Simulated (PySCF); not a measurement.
## Spinor energies of Ra(84+) (radium, charge +84)

Start: [He] 2s2. Calculated with PySCF 2.14 in an even-tempered Gaussian basis (16 s from 20 bohr⁻², ratio 2.6; 14 p from 26 bohr⁻², ratio 2.6; 7 d from 27 bohr⁻², ratio 2.8; 4 f from 500 bohr⁻², ratio 2.8): generalised Hartree-Fock with the X2C-1e Hamiltonian and a Gaussian nucleus; spin-orbit coupling (SO) screened by Boettger's factors.

| spinor shell | electrons | ε, screened SO (eV) | weight of nominal j (screened SO) | rms radius, screened SO (bohr) |
| --- | --- | --- | --- | --- |
| 1s1/2 | 2 | -116029.3 | 1.000 | 0.0162 |
| 2s1/2 | 2 | -29099.1 | 1.000 | 0.0636 |

```tsv
quantity	screened SO
E (hartree)	-10840.64763
M_J	0
⟨J²⟩	0.000
⟨L²⟩	0.000
⟨S²⟩	0.000
```

Breit and QED terms are absent; they matter most for the inner s and p1/2 levels.

Densities and radii are taken from the X2C orbitals without a picture-change correction, which distorts them close to the nucleus.
